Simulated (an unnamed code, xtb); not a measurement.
C2H8BN: which of these isomers lies lowest?

3 of its isomers, all singlets with charge 0: A = `BN(C)C`; B = `BNCC`; C = `CB(C)N`.

Shapes, held fixed at every level: PBE0-D4/def2-TZVP. Flexible molecules stand in one conformer, not always the lowest. Programs: unnamed code, xtb 6.7.1.

Electronic energies in kJ/mol, without zero-point or thermal terms.

Question: From chemical knowledge, estimate the order of stability.

Answer: C < B < A in rising energy, over a span of 139 kJ/mol, by CCSD(T)/CBS estimate. GFN0-xTB puts another isomer lowest. The B − A difference spans -32.4 to +46.7 kJ/mol over the levels. The CBS estimate extrapolates MP2 from def2-TZVPP and def2-QZVPP and adds CCSD(T) − MP2 in the triple-zeta set, cores frozen. GFN0-xTB strays far from the other rows.

```json
{"level": "GFN0-xTB", "kind": "semi-empirical", "B − A": "+46.7", "C − A": "+33.5"}
{"level": "HF/def2-TZVPP", "kind": "Hartree–Fock", "B − A": "-32.4", "C − A": "-134.2"}
{"level": "B3LYP-D4/def2-TZVPP", "kind": "global hybrid", "B − A": "-27.5", "C − A": "-135.4"}
{"level": "r2SCAN0-D4/def2-TZVPP", "kind": "global hybrid", "B − A": "-30.2", "C − A": "-146.6"}
{"level": "wB97M-V/def2-TZVPP", "kind": "range-separated hybrid", "B − A": "-29.7", "C − A": "-141.8"}
{"level": "MP2/def2-SVP", "kind": "perturbation theory", "B − A": "-28.4", "C − A": "-127.6"}
{"level": "CCSD/def2-TZVPP", "kind": "coupled cluster or CI", "B − A": "-28.9", "C − A": "-136.6"}
{"level": "CCSD(T)/CBS estimate", "kind": "coupled cluster or CI", "B − A": "-29.0", "C − A": "-138.7"}
```

Time and hardware: AMD EPYC 7571 or Intel Xeon Platinum 8259CL (Skylake/Cascade Lake), where recorded. PBE0-D4/def2-TZVP vibrational analysis in the unnamed code (3 runs, 12 atoms), 2.9 to 5 min each on 2 threads. Some hosts were shared with other jobs. The unnamed code was a development build.
